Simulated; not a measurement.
Reactions of CH₉NO₂Si₂ (`C[SiH](O)N[SiH2]O`).

Computed with an electronic-structure code on PBE0-D4/def2-TZVP structures; ΔE is electronic, products minus reactants. CCSD(T)/CBS adds triple-zeta CCSD(T) − MP2 to the extrapolated MP2 energy (def2 sets, frozen cores). This one scheme is used for every species. DFT in def2-TZVPP. No spin–orbit coupling; open shells (•) take unrestricted orbitals. Each species was taken in one conformer, which may not be the lowest.

| reaction | ωB97M-V (eV) | ωB97X-V (eV) |
| --- | --- | --- |
| `C[SiH](O)N[SiH2]O` + orthosilicic acid → `O[SiH2]O[Si](O)(O)O` + `C[SiH](N)O` | -0.54 | -0.55 |
| `C[SiH](O)N[SiH2]O` + `N=C(N)S` → `N=C(S)N[SiH2]O` + `C[SiH](N)O` | 0.24 | 0.23 |
| `C[SiH](O)N[SiH2]O` + `C=C[SiH](O)O` → `C=C[SiH](O)O[SiH2]O` + `C[SiH](N)O` | -0.50 | -0.51 |
| `C[SiH](O)N[SiH2]O` + `C[SiH](O)F` → `C[SiH](F)O[SiH2]O` + `C[SiH](N)O` | -0.52 | -0.53 |
| `C[SiH](O)N[SiH2]O` + `FBF` → `O[SiH2]B(F)F` + `C[SiH](N)O` | 1.18 | 1.12 |
| `C[SiH](O)N[SiH2]O` + `[NH2][AlH2]` → `O[SiH2][NH][AlH2]` + `C[SiH](N)O` | 0.11 | 0.10 |
| `C[SiH](O)N[SiH2]O` + H₂O → `O[SiH2]N[SiH](O)O` + CH₄ | -1.24 | -1.24 |
| `C[SiH](O)N[SiH2]O` → `C[SiH]([NH])O`• + `O[SiH2]`• | 5.32 | 5.24 |

(1) Give the CCSD(T)/CBS values in the same order. (Best estimate.)

Largest T1 diagnostic: 0.015, for `O[SiH2]`•.

Answers

(1) Computed: -0.55, 0.21, -0.51, -0.54, 1.17, 0.08, -1.22, 5.34 eV.

Wall times of runs on species here: PBE0-D4/def2-TZVP vibrational analysis (14 runs), 0.8 s to 4.1 min each. They ran on 2 to 4 threads of various AMD EPYC, Arm Neoverse and Intel Xeon processors (where recorded), plus one NVIDIA H100 GPU for one of the runs. Some shared hosts and GPUs; development build.
